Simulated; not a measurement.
Results of a calculation; reference values are marked as such.
All-electron atom: the hassium ion Hs39+ in [Xe] 4f14 5d(3/2: 1, 5/2: 0).

Code: a radial shooting solver on a logarithmic mesh with Libxc functionals. Model: Dirac Kohn-Sham, BLYP, spin-unpolarised, spherical densities, finite nucleus; Fermi nuclear charge, rms radius 5.97 fm (estimated from 0.836 A^(1/3) + 0.57 fm).

Energy parts (eV):
| part | energy |
|---|---|
| total | -1146080.98 |
| kinetic | 1580979.77 |
| electron-nucleus | -3026166.30 |
| Hartree | 315378.96 |
| exchange-correlation | -16273.41 |

Orbitals (lengths in bohr, moments of r in powers of bohr):
| orbital | occ. | eigenvalue (eV) | <r> | <1/r> | small-component weight |
|---|---|---|---|---|---|
| 1s1/2 | 2 | -174830.2 | 0.01052 | 169.8 | 1.88e-01 |
| 2s1/2 | 2 | -35969.69 | 0.04318 | 44.91 | 4.59e-02 |
| 2p1/2 | 2 | -35023.23 | 0.03386 | 45.30 | 4.64e-02 |
| 2p3/2 | 4 | -26187.95 | 0.04653 | 27.53 | 3.60e-02 |
| 3s1/2 | 2 | -10497.48 | 0.1137 | 15.92 | 1.61e-02 |
| 3p1/2 | 2 | -10041.74 | 0.1055 | 15.92 | 1.62e-02 |
| 3p3/2 | 4 | -7916.499 | 0.1279 | 11.18 | 1.31e-02 |
| 3d3/2 | 4 | -7203.670 | 0.1092 | 11.08 | 1.30e-02 |
| 3d5/2 | 6 | -6823.205 | 0.1155 | 10.32 | 1.23e-02 |
| 4s1/2 | 2 | -3835.256 | 0.2428 | 6.852 | 6.30e-03 |
| 4p1/2 | 2 | -3615.478 | 0.2384 | 6.771 | 6.22e-03 |
| 4p3/2 | 4 | -3006.867 | 0.2787 | 5.158 | 5.05e-03 |
| 4d3/2 | 4 | -2663.925 | 0.2696 | 5.000 | 4.84e-03 |
| 4d5/2 | 6 | -2560.364 | 0.2804 | 4.731 | 4.59e-03 |
| 4f5/2 | 6 | -2112.855 | 0.2582 | 4.528 | 4.25e-03 |
| 4f7/2 | 8 | -2082.130 | 0.2632 | 4.428 | 4.15e-03 |
| 5s1/2 | 2 | -1817.481 | 0.4613 | 3.355 | 2.63e-03 |
| 5p1/2 | 2 | -1717.114 | 0.4658 | 3.277 | 2.55e-03 |
| 5p3/2 | 4 | -1514.551 | 0.5260 | 2.693 | 2.18e-03 |
| 5d3/2 | 1 | -1360.875 | 0.5374 | 2.563 | 2.03e-03 |
| 5d5/2 | 0 | -1326.169 | 0.5524 | 2.467 | 1.96e-03 |

The highest occupied level is 5d3/2 at -1360.9 eV. For comparison, the ionisation energy in NIST's Atomic Spectra Database is 1379 eV (theoretical). In exact Kohn-Sham theory the highest level is minus the ionisation energy, but local and semilocal functionals leave it too shallow, through self-interaction and a potential that decays too fast; potentials with the right tail come closer. The density falls to 0.001 e/bohr^3 at r = 1.23 bohr. Summed over all electrons, <r^2> = 5.413 bohr^2, which gives a Langevin (diamagnetic) susceptibility term of -4.29 x 10^-6 cm^3/mol. The electron density at the nucleus is 2.461e+07 e/bohr^3.

Beside tabulated values, note that spin-unpolarised runs miss the spin-polarisation part of the exchange energy of open shells.

The calculation behind this needed 0.21 s of wall time on one thread (processor not recorded).
